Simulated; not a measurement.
Cost and result for the atomization energy of C3H7AlS (12 atoms, 12 bonds).

Cartesian coordinates in Å:
```
C -0.784 0.413 -2.084
C 0.305 0.351 -1.333
S 0.433 1.088 0.255
C 1.187 -0.265 1.260
Al -0.687 -0.446 1.820
H -0.777 0.019 -3.093
H -1.705 0.855 -1.722
H 1.226 -0.102 -1.690
H 1.956 0.176 1.890
H 1.621 -1.000 0.584
H -1.609 -1.459 1.023
H -1.165 0.371 3.092
```

Total charge 0; spin multiplicity 1. The bonds changed during the relaxation, so this is another structure than the one it started from. All single points use the PBE0-D4/def2-TZVP geometry. It is one conformer, not always the lowest. Program: an electronic-structure code. All runs use 4 threads of an AMD EPYC 9B45 on a shared host. Times are those of one run each, without the atoms' runs, and a repeat can differ threefold. Electronic energies, without spin–orbit coupling; frozen cores. CCSD(T)/CBS adds CCSD(T) − MP2 in def2-TZVPP to the MP2 limit, and its time is that of the two runs behind it. T1 = 0.012. B3LYP takes the VWN-RPA correlation (the form of Gaussian; ORCA's B3LYP/G).

CCSD(T)/CBS is a level of theory with its own doubt, some kJ/mol a heavy atom from the limit and from the frozen cores, so smaller differences don't rank the functionals.

| level | functions | wall time | atomization (kcal/mol) | difference from CCSD(T)/CBS | per bond |
| --- | --- | --- | --- | --- | --- |
| PBE-D4/def2-TZVPP (with forces) | 275 | 1.2 s | 1042.1 | 20.4 | 1.7 |
| PBE0-D4/def2-TZVPP | 275 | 1.4 s | 1027.0 | 5.3 | 0.4 |
| r2SCAN-D4/def2-TZVPP (with forces) | 275 | 1.9 s | 1028.1 | 6.4 | 0.5 |
| B3LYP-D4/def2-TZVPP (with forces) | 275 | 2.2 s | 1021.4 | -0.3 | 0.0 |
| B2PLYP/def2-TZVPP | 275 | 2.5 s | 1009.0 | -12.7 | -1.1 |
| ωB97X-V/def2-TZVPP | 275 | 3.3 s | 1024.6 | 2.9 | 0.2 |
| ωB97M-V/def2-TZVPP (with forces) | 275 | 4.6 s | 1026.2 | 4.5 | 0.4 |
| MP2/def2-QZVPP | 521 | 10 s | 1023.4 | 1.7 | 0.1 |
| CCSD(T)/def2-TZVPP | 275 | 46 s | 995.7 | -26.0 | -2.2 |
| CCSD(T)/CBS(def2) | – | 56 s | 1021.7 | 0.0 | 0.0 |

The D4 term adds +11.1 kcal/mol with B3LYP and +5.8 kcal/mol with PBE0; it sums over pairs of atoms, weighted by their polarisabilities, and B3LYP, whose exchange is more repulsive, gets the larger term. From PBE to PBE0 (25 % exact exchange), in def2-TZVPP and without D4, the atomization energy moves by −14.0 kcal/mol: exact exchange takes away binding that semilocal exchange gives to molecules. In def2-TZVPP, CCSD(T) changes the Hartree–Fock value by +245.1 kcal/mol (the triples alone add +16.3 kcal/mol) and MP2 changes it by +257.5 kcal/mol; breaking electron pairs costs correlation energy, which Hartree–Fock lacks.
